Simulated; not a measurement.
Reactions of `FC(Cl)[TeH]`.

Program: an electronic-structure code. Geometries: PBE0-D4/def2-TZVP. ΔE: electronic, gas phase. CCSD(T)/CBS is the MP2 limit (def2-TZVPP, def2-QZVPP) plus CCSD(T) − MP2 in def2-TZVPP, frozen cores. This one scheme is used for every species, atoms too. No spin–orbit coupling; open shells (•) take unrestricted orbitals. Spin–orbit coupling would lower the free atoms: a little for C, Cl, F; strongly for Te. Elements past krypton have def2 core potentials. Bonds to Te are less sure, by a few kJ/mol each and by 10 to 20 or more in all where they break to atoms, as the def2 sets lack core-valence functions. Each species was taken in one conformer, which may not be the lowest. Close contacts that the SMILES don't draw, and that count in the energies: Cl···B 2.39 Å in `CBC(F)Cl`; Cl···B 2.15 Å in `BC(F)Cl`.

```
                                                            reaction  HF/CBS(def2) (kcal/mol)  CCSD(T)/CBS(def2) (kcal/mol)
`FC(Cl)[TeH]` + `C[SiH]1[O][AlH]1` → `C[SiH]1[O][Al]1[TeH]` + `FCCl`                    -46.0                         -42.4
                     `FC(Cl)[TeH]` + `O=CO` → `O=C(O)[TeH]` + `FCCl`                     -8.1                          -7.1
 `FC(Cl)[TeH]` + `C[SiH](F)CO` → `OC[TeH]` + `C[Si@H](F)[C@@H](F)Cl`                     -5.5                          -5.0
                          `FC(Cl)[TeH]` → C• + Cl• + F• + 2 H• + Te•                    266.9                         422.0
                             `FC(Cl)[TeH]` + HCl → `FC(Cl)Cl` + H₂Te                      0.5                           4.3
               `FC(Cl)[TeH]` + `CBC(O)F` → `OC(F)[TeH]` + `CBC(F)Cl`                     -6.0                          -8.3
                     `FC(Cl)[TeH]` + SiH₄ → `[SiH3]C(Cl)[TeH]` + H–F                    -15.7                         -23.8
     `FC(Cl)[TeH]` + `BC([SiH3])Cl` → `[SiH3]C(Cl)[TeH]` + `BC(F)Cl`                      2.1                          -3.0
                 `FC(Cl)[TeH]` + `O=C=CO` → `O=C=C[TeH]` + `OC(F)Cl`                    -33.9                         -30.5
```

Largest T1 diagnostic: 0.016, for `O=CO`.

Wall times of runs on species here (2 to 12 atoms): PBE0-D4/def2-TZVPP single point (23 runs), 0.15 to 7.5 s each; CCSD(T)/def2-QZVPP single point (6 runs), 0.75 s to 8 min each; MP2/def2-QZVPP single point (17 runs), 8.5 to 49 s each; PBE0-D4/def2-TZVP relaxation (22 runs), 0.65 to 69 s each; PBE0-D4/def2-TZVP vibrational analysis (17 runs), 1.2 s to 4.4 min each; CCSD(T)/def2-TZVPP single point (23 runs), 0.25 s to 5.2 min each. They ran on 2 to 4 threads of various AMD EPYC, Arm Neoverse and Intel Xeon processors (where recorded). Some hosts were shared, and the program was a development build.
